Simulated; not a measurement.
Computed with an electronic-structure code on PBE0-D4/def2-TZVP structures; ΔE is electronic, products minus reactants. CBS: MP2 limit from def2 TZ/QZ plus the TZ coupled-cluster correction, frozen cores. This one scheme is used for every species. Functionals use def2-TZVPP. B3LYP here is the variant with VWN-RPA as its local correlation; programs differ in this. Each species was taken in one conformer, which may not be the lowest.

Reaction (substitution at a C–O bond): `OCO[SiH2]O` + H–F → `O[SiH2]OCF` + H₂O

```tsv
level	ΔE (kJ/mol)	difference from CCSD(T)/CBS
PBE-D4	3.7	-2.1
r2SCAN-D4	1.3	-4.5
PBE0-D4	4.5	-1.3
B3LYP-D4	0.8	-5.0
ωB97X-V	1.6	-4.2
ωB97M-V	2.6	-3.2
B2PLYP	1.0	-4.8
PBE	1.1	-4.7
r2SCAN	0.6	-5.2
PBE0	2.3	-3.5
B3LYP	-3.3	-9.1
HF/def2-TZVPP	-6.7	-12.5
MP2/def2-TZVPP	9.5	3.7
SCS-MP2/def2-TZVPP	5.5	-0.3
CCSD/def2-TZVPP	4.8	-1.0
CCSD(T)/def2-TZVPP	6.5	0.7
HF/def2-QZVPP	-7.4	-13.2
MP2/def2-QZVPP	8.8	3.0
SCS-MP2/def2-QZVPP	5.0	-0.8
HF/CBS(def2)	-7.5	-13.3
MP2/CBS(def2)	8.7	2.9
CCSD/CBS(def2)	4.1	-1.7
CCSD(T)/CBS	5.8	0
```

Largest T1 diagnostic among the species: 0.012.

The D4 term adds +4.2 kJ/mol with B3LYP and +2.2 kJ/mol with PBE0; it sums over pairs of atoms, weighted by their polarisabilities, and B3LYP, whose exchange is more repulsive, gets the larger term. In def2-TZVPP, CCSD(T) changes the Hartree–Fock value by +13.3 kJ/mol (the triples alone add +1.7 kJ/mol) and MP2 changes it by +16.2 kJ/mol.

CCSD(T)/CBS has its own doubt, a few kJ/mol and more with outer-core shells, so smaller differences from it don't rank the levels.

Wall times of runs on species here (2 to 11 atoms): B97M-V/def2-TZVPP single point (2 runs), 0.45 to 0.55 s each on 2 threads; PBE0-D4/def2-TZVPP single point (4 runs), 0.15 to 3.9 s each on 2 to 4 threads; wB97X-V/def2-TZVPP single point (4 runs), 0.4 to 9.5 s each on 2 to 4 threads; CCSD(T)/def2-TZVPP single point (4 runs), 0.25 s to 3.5 min each on 2 to 4 threads. They ran on Arm Neoverse N1 or Arm Neoverse V1 (where recorded). Some hosts were shared with other jobs. The program was a development build.
